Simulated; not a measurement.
Reactions of `BO[SiH2][GeH3]`.

Program: an electronic-structure code. Geometries: PBE0-D4/def2-TZVP. ΔE: electronic, gas phase. CCSD(T)/CBS adds triple-zeta CCSD(T) − MP2 to the extrapolated MP2 energy (def2 sets, frozen cores). This one scheme is used for every species. DFT in def2-TZVPP. def2 core potentials past Kr. For Ge, In outer-core shells are correlated without core-valence functions, which leaves a few kJ/mol of doubt a bond. Scalar relativity is left out up to krypton. One conformer a species, not always the lowest.

```tsv
reaction	CCSD(T)/CBS(def2) (kcal/mol)
`BO[SiH2][GeH3]` + H₂O → `[OH][GeH3]` + `BO[SiH3]`	-0.4
`BO[SiH2][GeH3]` + `C[NH][InH2]` → `C[N]([GeH3])[InH2]` + `BO[SiH3]`	-0.1
`BO[SiH2][GeH3]` + `S[CH2][GeH3]` → `BS[CH2][GeH3]` + `O[SiH2][GeH3]`	7.6
`BO[SiH2][GeH3]` + `[SiH3][SiH2]S` → `S[SiH2][SiH2][GeH3]` + `BO[SiH3]`	?
`BO[SiH2][GeH3]` + `C=CC` → `C=C[CH2][GeH3]` + `BO[SiH3]`	6.1
`BO[SiH2][GeH3]` + `NB(O)F` → `OB(F)[NH][GeH3]` + `BO[SiH3]`	?
`BO[SiH2][GeH3]` + `O[SiH2]S` → `BO[SiH2]S` + `O[SiH2][GeH3]`	1.7
`BO[SiH2][GeH3]` + CH₃OH → `CO[SiH2][GeH3]` + `BO`	?
`BO[SiH2][GeH3]` + `C=C1O[SiH2]1` → `B/C=C1\O[SiH2]1` + `O[SiH2][GeH3]`	24.1
`BO[SiH2][GeH3]` + H₂ → `BO[SiH3]` + GeH₄	-1.5
```

**Question.** Fill in the missing values. (Best estimate.)

**Answer.** Computed: `BO[SiH2][GeH3]` + `[SiH3][SiH2]S` → `S[SiH2][SiH2][GeH3]` + `BO[SiH3]`: -3.3 kcal/mol; `BO[SiH2][GeH3]` + `NB(O)F` → `OB(F)[NH][GeH3]` + `BO[SiH3]`: -0.3 kcal/mol; `BO[SiH2][GeH3]` + CH₃OH → `CO[SiH2][GeH3]` + `BO`: -1.3 kcal/mol.

Largest T1 diagnostic: 0.016, for `C[NH][InH2]`.

Wall times of runs on species here (2 to 12 atoms): PBE0-D4/def2-TZVPP single point (24 runs), 0.05 to 7 s each on 2 to 4 threads, plus one NVIDIA H100 GPU for one of the runs; PBE0-D4/def2-TZVP vibrational analysis (20 runs), 0.15 s to 3.3 min each on 2 to 4 threads, plus one NVIDIA H100 GPU for one of the runs. They ran on various AMD EPYC, Arm Neoverse and Intel Xeon processors (where recorded). Some hosts and some GPUs were shared, and the program was a development build.
